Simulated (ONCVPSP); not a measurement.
# Building the ONCV potential for Bi (Z = 83) (PBE, fully relativistic).

bismuth (Bi), optimised norm-conserving Vanderbilt (ONCV), made with ONCVPSP 4.0.1 (PBE, fully relativistic). Core [Xe] 4f14 5d10, reference 6s1 6p4. Waves: 6s: rc 1.80 bohr, ncon 4, nbas 8, qcut 4.1 1/bohr, 2 projectors, debl 3.8 Ha; 6p: rc 1.85 bohr, ncon 3, nbas 7, qcut 3.9 1/bohr, 2 projectors, debl 0.8 Ha; d scattering state at 0.28 Ha: rc 1.80 bohr, ncon 4, nbas 7, qcut 6.3 1/bohr, local. Local part: the d channel. Core correction: Teter function, fcfact 5, rcfact 1.5.

Open shells are filled in proportion to 2j + 1.

All-electron outer shells of the reference configuration (PBE, scalar-relativistic, ld1.x):

```
shell  level (eV)  outermost node (bohr)  outermost maximum (bohr)
   5p      -97.60                   0.48                      0.86
   5d      -28.70                   0.51                      1.03
   6s      -15.50                   0.98                      1.86
   6p       -5.24                   1.14                      2.41
```

Problem. Does this generation succeed?

Solution. No. ONCVPSP 4.0.1 stopped with "ERROR pspot: first pseudo wave function has node, program will stop": the optimised pseudo-wave of the first projector has a node, so the radial equation cannot be inverted for a potential. It happened in the s channel.

Run time: the ONCVPSP run behind this lasted 0.23 s of wall time on one thread (processor not recorded).
